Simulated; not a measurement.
Reaction (ligand exchange at a B–N bond): `BNCCN` + `[OH][AlH][CH2]S` → `B[O][AlH][CH2]S` + `NCCN`

Isolated molecules relaxed with PBE0-D4/def2-TZVP; ΔE leaves out vibrations. CCSD(T)/CBS adds triple-zeta CCSD(T) − MP2 to the extrapolated MP2 energy (def2 sets, frozen cores). Functionals use def2-TZVPP. B3LYP here is the variant with VWN-RPA as its local correlation; programs differ in this. One conformer a species, not always the lowest.

`BNCCN`:

```xyz
14

B    -0.732    1.257   -1.915
N    -0.679    0.524   -0.745
C     0.272    0.660    0.331
C     0.849   -0.686    0.730
N    -0.226   -1.574    1.150
H    -1.581    1.002   -2.720
H     0.073    2.128   -2.095
H    -1.324   -0.236   -0.574
H    -0.208    1.113    1.210
H     1.068    1.337    0.015
H     1.334   -1.131   -0.144
H     1.626   -0.532    1.493
H    -0.555   -1.327    2.076
H     0.084   -2.535    1.189
```

`[OH][AlH][CH2]S`:

```xyz
9

O     0.125   -1.596    1.636
Al    0.862   -0.957    0.254
C     0.071    0.571   -0.695
S    -1.434    1.099    0.143
H    -0.687   -1.254    2.007
H     2.199   -1.638   -0.231
H     0.803    1.384   -0.731
H    -0.141    0.274   -1.727
H    -1.798    2.118   -0.656
```

`B[O][AlH][CH2]S`:

Cartesian coordinates in Å:
```
B 1.390 0.220 -2.160
O 0.343 -0.207 -1.453
Al -0.909 -0.668 -0.430
C -0.849 -0.100 1.440
S 0.624 0.879 1.783
H 1.331 1.280 -2.726
H 2.377 -0.467 -2.232
H -2.078 -1.540 -1.028
H -1.758 0.474 1.651
H -0.879 -0.996 2.069
H 0.411 1.124 3.088
```

`NCCN`:

```xyz
12

N    -0.922    0.208    1.210
C     0.432   -0.079    0.761
C     0.649    0.419   -0.659
N    -0.219   -0.152   -1.672
H    -1.584   -0.394    0.736
H    -1.020    0.022    2.199
H     1.129    0.443    1.425
H     0.693   -1.151    0.807
H     0.508    1.504   -0.674
H     1.688    0.227   -0.946
H    -1.182    0.119   -1.518
H    -0.174   -1.164   -1.669
```

Q: Is it downhill or uphill in electronic energy at CCSD(T)/CBS, and by how much? (Estimate.)

A: the program gave: Uphill: ΔE = +5.7 kcal/mol.

Q: What do these levels give: PBE0-D4, B3LYP-D4, PBE, PBE0, B3LYP, MP2/def2-TZVPP, SCS-MP2/def2-TZVPP, CCSD/def2-TZVPP, CCSD(T)/def2-TZVPP, HF/def2-QZVPP, HF/CBS(def2), CCSD/CBS(def2)? (Best estimate.)

A: The calculation gave: PBE0-D4 6.3, B3LYP-D4 5.0, PBE 7.0, PBE0 6.2, B3LYP 4.8, MP2/def2-TZVPP 6.4, SCS-MP2/def2-TZVPP 5.3, CCSD/def2-TZVPP 5.0, CCSD(T)/def2-TZVPP 5.7, HF/def2-QZVPP 0.3, HF/CBS(def2) 0.2, CCSD/CBS(def2) 4.9 kcal/mol.

Largest T1 diagnostic among the species: 0.013.

From PBE to PBE0 (25 % exact exchange), in def2-TZVPP and without D4, ΔE moves by −0.8 kcal/mol. In def2-TZVPP, CCSD(T) changes the Hartree–Fock value by +5.2 kcal/mol (the triples alone add +0.8 kcal/mol) and MP2 changes it by +5.9 kcal/mol.

Wall times of runs on species here (9 to 14 atoms): PBE0-D4/def2-TZVPP single point (4 runs), 1.9 to 4.1 s each; B3LYP-D4/def2-TZVPP single point (4 runs), 3.1 to 6.5 s each; MP2/def2-QZVPP single point (4 runs), 17 to 40 s each; PBE0-D4/def2-TZVP relaxation (4 runs), 16 s to 1.7 min each; CCSD(T)/def2-TZVPP single point (4 runs), 89 s to 4.2 min each; PBE0-D4/def2-TZVP vibrational analysis (2 runs), 1.8 to 2.5 min each. They ran on 2 to 4 threads of Arm Neoverse V1 or Arm Neoverse V2. The hosts were shared with other jobs. The program was a development build.
